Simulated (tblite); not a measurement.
Species: C5H8NO2 (doublet state).
Geometry (GFN2-xTB, Å), atoms numbered from 1 in this order:
```xyz
16
C5H8NO2 angstrom
C      2.431   -0.736   -0.291
N      1.054   -0.321   -0.374
C      0.526    0.652    0.389
O      1.133    1.269    1.236
C     -0.967    0.874    0.115
C     -1.562    0.169   -1.056
O     -2.414   -0.623   -0.300
C     -1.894   -0.068    0.911
H      2.968   -0.494   -1.210
H      2.886   -0.202    0.541
H      2.494   -1.811   -0.112
H      0.444   -0.739   -1.070
H     -1.180    1.940    0.235
H     -1.850    0.499   -2.037
H     -1.397   -0.822    1.525
H     -2.680    0.422    1.487
```

All values are computed: GFN2-xTB (tblite) harmonic vibrations without scaling, gas phase. This tight-binding method is rough: wavenumbers can miss measured ones by several per cent, in bad cases by 10 to 20. One conformer, not necessarily the lowest. Open shells enter through the occupations alone, without spin polarisation, and single modes of such species can be off by tens of per cent.

Harmonic wavenumbers (cm⁻¹): 48.8, 108.4, 128.9, 141.5, 213.3, 260.5, 324.7, 451.7, 510.2, 552.5, 630.7, 675.0, 801.6, 868.2, 941.2, 988.5, 1025.0, 1062.0, 1090.2, 1101.0, 1109.7, 1117.1, 1140.2, 1163.6, 1186.5, 1216.2, 1233.9, 1274.7, 1393.1, 1419.7, 1457.1, 1461.7, 1481.0, 1763.8, 2922.3, 2966.6, 2969.8, 2983.1, 2987.7, 3032.3, 3113.9, 3305.5.

A = 4033, B = 1434, C = 1212 MHz; mass 114.056 u (most abundant isotopes); point group C1, symmetry number 1; spin multiplicity 2.

**Question.** Zero-point energy?

**Answer.** Half the sum of the wavenumbers: 27312 cm⁻¹ = 78.09 kcal/mol.

**Question.** What is S at 350 K and 1 bar for an ideal gas of classical rigid rotors and harmonic oscillators?

**Answer.** Translation 40.93, rotation 28.70, vibration 27.08, spin (R ln 2) 1.38: S = 98.1 cal/(mol K).

**Question.** And Cp and H(350 K) − H(0)?

**Answer.** Cp = 36.42 cal/(mol K), of which vibrations give 28.47 (their classical limit is 42 R = 83.5); H(350 K) − H(0) = 7.75 kcal/mol without the zero-point energy, 4.97 from vibrations.

**Question.** Which modes carry the vibrational entropy at 350 K?

**Answer.** 48.8 cm⁻¹: 5.18; 108.4 cm⁻¹: 3.61; 128.9 cm⁻¹: 3.27; 141.5 cm⁻¹: 3.09; 213.3 cm⁻¹: 2.31; 260.5 cm⁻¹: 1.94 cal/(mol K); the other 36 give 7.67 together.

**Question.** How do the functions run with temperature in this model?

**Answer.** 
```json
{"T (K)": "150", "S (cal/(mol K))": "75.2", "Cp (cal/(mol K))": "20.4", "H − H(0) (kcal/mol)": "2.13", "G − H(0) (kcal/mol)": "-9.15", "ln q(vib)": "2.36"}
{"T (K)": "250", "S (cal/(mol K))": "87.4", "Cp (cal/(mol K))": "27.9", "H − H(0) (kcal/mol)": "4.54", "G − H(0) (kcal/mol)": "-17.30", "ln q(vib)": "4.44"}
{"T (K)": "298.15", "S (cal/(mol K))": "92.6", "Cp (cal/(mol K))": "32.0", "H − H(0) (kcal/mol)": "5.98", "G − H(0) (kcal/mol)": "-21.63", "ln q(vib)": "5.42"}
{"T (K)": "400", "S (cal/(mol K))": "103.2", "Cp (cal/(mol K))": "40.5", "H − H(0) (kcal/mol)": "9.68", "G − H(0) (kcal/mol)": "-31.61", "ln q(vib)": "7.50"}
{"T (K)": "600", "S (cal/(mol K))": "122.4", "Cp (cal/(mol K))": "53.9", "H − H(0) (kcal/mol)": "19.21", "G − H(0) (kcal/mol)": "-54.21", "ln q(vib)": "11.58"}
{"T (K)": "900", "S (cal/(mol K))": "146.8", "Cp (cal/(mol K))": "66.5", "H − H(0) (kcal/mol)": "37.44", "G − H(0) (kcal/mol)": "-94.71", "ln q(vib)": "17.45"}
```

q(vib) and H(0) count from the zero-point level.

Hindered rotation and anharmonicity are outside this model. Other conformers, if any are populated, would add a mixing term that is left out. The structure is chiral; the term R ln 2 for an equal mix with its mirror image is left out.

The run took 0.37 s wall on an Arm Neoverse V2 with one thread, shared host. The figure is for the frequency step alone.
